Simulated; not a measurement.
**A small benchmark: atomisation enthalpy at 298 K**

10 molecules with oxygen; the atomisation enthalpy at 298 K in kJ/mol, computed less measured. Shapes, held fixed at every level: PBE0-D4/def2-TZVP. Flexible molecules stand in one conformer, not always the lowest. Thermal terms are harmonic and unscaled (PBE0-D4/def2-TZVP); the spin-orbit lowering of the free atoms is taken from their spectra. Programs: an electronic-structure code. Measured values: Active Thermochemical Tables, CRC Handbook of Chemistry and Physics, NIST-JANAF tables.

Levels: A = HF/def2-SVP; B = PBE0-D4/def2-TZVPP; C = CCSD(T)/def2-TZVPP; D = CCSD/def2-TZVPP.

```csv
molecule,from tabulated heats,A,B,C,D
NOF (nitrosyl fluoride),867,-655,+21,-38,-99
B(OH)O (oxoborinic acid),1847,-559,-25,-76,-116
SOF2 (thionyl fluoride),1229,-773,+27,-40,-96
HNO3 (SMILES O=NOO),1451,-1059,+3,-89,-180
C2H5O (ethoxy radical),2784,-722,+26,-69,-104
C3H2O3 (vinylene carbonate),3753,-1285,+27,-154,-257
C3H4O2 (SMILES CC(=O)C=O),3792,-1136,+21,-114,-193
"C3H4F4O (2,2,3,3-tetrafluoro-1-propanol)",4651,-1428,+32,-127,-222
C4H8O (isobutyraldehyde),5076,-1317,+23,-129,-202
C4H10O (1-butanol),5572,-1431,+17,-133,-201
```

Task: Which level does best on this set, which worst, and which err to one side?

Result: 
```tsv
level	kind	mean error	mean absolute error	worst case
HF/def2-SVP	Hartree–Fock	-1036.5	1036.5	C4H10O
PBE0-D4/def2-TZVPP	global hybrid	+17.2	22.2	C3H4F4O
CCSD(T)/def2-TZVPP	coupled cluster or CI	-96.9	96.9	C3H2O3
CCSD/def2-TZVPP	coupled cluster or CI	-167.0	167.0	C3H2O3
```

On this set PBE0-D4/def2-TZVPP has the smallest mean absolute error and HF/def2-SVP the largest. HF/def2-SVP is too low in 10 of 10; PBE0-D4/def2-TZVPP is too high in 9 of 10; CCSD(T)/def2-TZVPP is too low in 10 of 10; CCSD/def2-TZVPP is too low in 10 of 10. The heats of C3H4F4O come from older tables and can be uncertain by 10 kJ/mol or more. The tabulated values of NOF, B(OH)O, SOF2 are in doubt (older tables, estimates, or at odds with other calculations) and kept here. Over the 7 molecules whose values aren't doubted the mean absolute errors are A 1196.9; B 21.3; C 116.4; D 194.1. For HF/def2-SVP and CCSD(T)/def2-TZVPP the error grows with the size of the molecule. Hartree–Fock lacks correlation and underbinds. Correlated wave functions converge slowly with the basis. CCSD also lacks the triples, which bind further. T1 is large for HNO3 (0.025), so single-reference values are less sure there. Open shells run unrestricted. The set is small.

Time and hardware: 40 timed runs behind this (inputs of 3 to 15 atoms) needed 0.45 s to 16 min of wall time each (median 4.9 s), on 2 to 4 threads of various AMD EPYC, Arm Neoverse and Intel Xeon processors (where recorded), plus one NVIDIA H100 GPU for 4 of the runs. Among them: PBE0-D4/def2-TZVPP single point (10 runs), 0.45 to 12 s each on 2 to 4 threads, plus one NVIDIA H100 GPU for one of the runs; PBE0-D4/def2-TZVP vibrational analysis (10 runs), 9 s to 3.7 min each on 2 to 4 threads, plus one NVIDIA H100 GPU for one of the runs. Launch command of the longest: `dft run in.yaml --threads 4 --pin off --events-out ev --progress --plain --max-ram 10444MiB`. The times give a sense of scale, and aren't a controlled comparison. Some hosts and some GPUs were shared, so the times are rough. The program was a development build.
